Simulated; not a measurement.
Question: Species: Pa37+. Configuration: [Kr] 4d10 4f8. Calculated with a radial shooting solver on a logarithmic mesh with Libxc functionals: scalar-relativistic Kohn-Sham, BLYP, spin-polarised, spherical densities, finite nucleus; open shells are filled with parallel spins first (spin-orbit coupling, left out, can overturn this in heavy ions); Fermi nuclear charge, rms radius 5.6995 fm. Some entries of the table are withheld. Estimate them.

| orbital | occ. | eigenvalue (eV) | <r> (bohr) |
|---|---|---|---|
| 1s down | 1 | -114265.7 | 0.01388 |
| 1s up | 1 | -114265.7 | 0.01388 |
| 2s up | 1 | -22381.52 | 0.05826 |
| 2s down | 1 | -22381.19 | 0.05826 |
| 2p up | 3 | -18902.33 | 0.05411 |
| 2p down | 3 | -18902.04 | 0.05410 |
| 3s up | 1 | -6627.027 | 0.1499 |
| 3s down | 1 | -6618.440 | 0.1498 |
| 3p up | 3 | -5656.085 | 0.1537 |
| 3p down | 3 | -5647.045 | 0.1535 |
| 3d up | 5 | -4801.030 | 0.1396 |
| 3d down | 5 | -4794.039 | 0.1394 |
| 4s up | 1 | (1) | 0.3163 |
| 4s down | 1 | (2) | 0.3167 |
| 4p up | 3 | -2256.638 | 0.3359 |
| 4p down | 3 | -2245.099 | 0.3364 |
| 4d up | 5 | -1925.297 | 0.3413 |
| 4d down | 5 | -1913.848 | 0.3420 |
| 4f up | 7 | -1589.275 | (3) |
| 4f down | 1 | -1576.008 | (4) |

Answer: 
(1) 4s up eigenvalue (eV): -2588.461
(2) 4s down eigenvalue (eV): -2576.054
(3) 4f up <r> (bohr): 0.3232
(4) 4f down <r> (bohr): 0.3242

Run time: the run behind this took 0.2 s (wall time) on one thread (processor not recorded).
